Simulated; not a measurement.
Reactions of `[OH][GeH2][O][SiH3]`.

Calculated with an electronic-structure code (gas phase, PBE0-D4/def2-TZVP geometries, no zero-point term in ΔE). CBS: MP2 limit from def2 TZ/QZ plus the TZ coupled-cluster correction, frozen cores. For Ge, Mg outer-core shells are correlated without core-valence functions, which leaves a few kJ/mol of doubt a bond. Scalar relativity is left out up to krypton. Each species was taken in one conformer, which may not be the lowest.

| reaction | MP2/CBS(def2) (kJ/mol) | CCSD(T)/CBS(def2) (kJ/mol) |
| --- | --- | --- |
| `[OH][GeH2][O][SiH3]` + `N=[CH][AlH2]` → `N=[C]([AlH2])[SiH3]` + `[OH][GeH2][OH]` | 116 | 115 |
| `[OH][GeH2][O][SiH3]` + `[OH][Mg][Cl]` → `[SiH3][O][Mg][Cl]` + `[OH][GeH2][OH]` | -15 | -17 |
| `[OH][GeH2][O][SiH3]` + `N=C(F)F` → `FC(F)=N[SiH3]` + `[OH][GeH2][OH]` | 52 | 56 |
| `[OH][GeH2][O][SiH3]` + `C=CC=C` → `C=CC(=C)[SiH3]` + `[OH][GeH2][OH]` | 107 | 108 |

Largest T1 diagnostic: 0.013, for `N=[C]([AlH2])[SiH3]`.

Wall times of runs on species here (4 to 13 atoms): PBE0-D4/def2-TZVP relaxation (10 runs), 10 to 55 s each; PBE0-D4/def2-TZVP vibrational analysis (9 runs), 8.5 s to 2.7 min each. They ran on 2 to 4 threads of various Arm Neoverse processors (where recorded). Some hosts were shared, and the program was a development build.
